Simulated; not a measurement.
Fm93+, 7 electrons, occupied as [He] 2s2 2p3. Calculated with a radial shooting solver on a logarithmic mesh with Libxc functionals: scalar-relativistic Kohn-Sham, PBE, spin-unpolarised, spherical densities, point nucleus.

Normalised radial functions P(r) = r R(r), r in bohr:

```
   r/bohr * 1s, o 2p (the largest magnitude, 7.98, reaches the edge; | marks zero, & curves that meet)
 0.001267 |o                            *
 0.001384 |o                              *
 0.001523 |o                               *
 0.001663 |o                                 *
 0.001831 |o                                   *
 0.001999 |o                                    *
   0.0022 |o                                      *
 0.002403 | o                                       *
 0.002645 | o                                         *
 0.002911 | o                                          *
 0.003179 | o                                            *
   0.0035 |  o                                             *
 0.003821 |  o                                              *
 0.004207 |   o                                              *
 0.004593 |   o                                               *
 0.005056 |    o                                               *
 0.005521 |    o                                                *
 0.006078 |     o                                                *
  0.00669 |      o                                               *
 0.007306 |       o                                              *
 0.008042 |        o                                             *
 0.008781 |         o                                           *
 0.009666 |          o                                         *
  0.01056 |           o                                      *
  0.01162 |             o                                  *
  0.01269 |              o                               *
  0.01397 |                o                          *
  0.01537 |                  o                     *
  0.01679 |                    o                *
  0.01848 |                     o           *
  0.02018 |                       o      *
  0.02221 |                         o*
  0.02426 |                      *   o
   0.0267 |                  *         o
  0.02916 |               *             o
  0.03209 |            *                o
  0.03533 |         *                    o
  0.03858 |       *                      o
  0.04246 |     *                       o
  0.04637 |   *                        o
  0.05104 |  *                        o
  0.05574 | *                       o
  0.06135 |*                     o
    0.067 |*                   o
  0.07375 *                 o
  0.08118 *             o
  0.08864 *           o
  0.09758 *        o
   0.1066 *      o
   0.1173 *    o
   0.1281 *  o
    0.141 * o
    0.154 *o
   0.1695 *o
```

1s: eigenvalue -155055 eV, 0 radial nodes, <r> = 0.0119 bohr, 90 % of the charge inside 0.0223 bohr. 2p: eigenvalue -33100 eV, 0 radial nodes, <r> = 0.0466 bohr, 90 % of the charge inside 0.0761 bohr.

Run time: the calculation behind this took 0.04 s of wall time on one thread (processor not recorded).
